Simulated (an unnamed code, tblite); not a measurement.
Cost and result up the ladder for the cluster Si4O8 (the lowest singlet isomer of a short search) (12 atoms). The state is a singlet with charge 0. Geometry: PBE-D4/def2-SVP.

```xyz
12

Si    1.9819   -0.7611   -1.2305
Si    1.3335   -1.0617    1.7652
Si   -0.6170    0.3378   -0.0997
Si   -2.6937    1.4822   -0.4343
O     2.2063   -1.2116    0.3560
O    -0.0598   -0.2566    1.3441
O    -2.1929   -0.1468   -0.4896
O    -1.1044    1.9594   -0.0423
O     1.7287   -1.5605    3.1602
O     2.9339   -1.0021   -2.4082
O    -4.0231    2.2146   -0.6484
O     0.5068    0.0064   -1.2725
```

The unnamed code on 4 threads of Arm Neoverse V1 on a shared host; xTB runs through tblite on one thread. Times are rough, summed over both states, and most runs start from the orbitals of an earlier one. PBE0-D4/def2-TZVP serves as the yardstick here, not as an exact answer. The other state is a triplet.

The xTB rows come from tblite. HOMO above LUMO, or a gap near zero within one spin, warns that the state may not be the lowest or that an electron is smeared out. The structure comes from a short search, and lower isomers may exist.

xTB has no spin-polarisation term.

```json
{"level": "PBE0-D4/def2-TZVP", "functions": "396", "vertical triplet (eV)": "4.53", "difference from PBE0-D4/def2-TZVP (eV)": "0.00", "remarks": "–"}
{"level": "GFN1-xTB", "functions": "68", "vertical triplet (eV)": "5.45", "difference from PBE0-D4/def2-TZVP (eV)": "0.92", "remarks": "–"}
{"level": "PBE-D4/def2-TZVP (with forces)", "functions": "396", "vertical triplet (eV)": "3.90", "difference from PBE0-D4/def2-TZVP (eV)": "-0.63", "remarks": "gap within one spin near zero (triplet)"}
{"level": "GFN2-xTB", "functions": "68", "vertical triplet (eV)": "6.09", "difference from PBE0-D4/def2-TZVP (eV)": "1.56", "remarks": "–"}
{"level": "r2SCAN-D4/def2-TZVP", "functions": "396", "vertical triplet (eV)": "4.20", "difference from PBE0-D4/def2-TZVP (eV)": "-0.32", "remarks": "gap within one spin near zero (triplet)"}
```

(1) Estimate how long each takes.

## Answers

(1) PBE-D4/def2-TZVP (with forces) 38 s; r2SCAN-D4/def2-TZVP 79 s; PBE0-D4/def2-TZVP 90 s. On shared hardware such times vary by a factor of up to 3.

Wall times with 12 atoms in the input: PBE-D4/def2-TZVP single point in the unnamed code (2 runs), 8.5 to 30 s each on 4 threads; r2SCAN-D4/def2-TZVP single point in the unnamed code (2 runs), 15 to 64 s each on 4 threads; PBE0-D4/def2-TZVP single point in the unnamed code (2 runs), 19 to 72 s each on 4 threads. They ran on Arm Neoverse V1. The machines were shared with other jobs. The unnamed code was a development build.
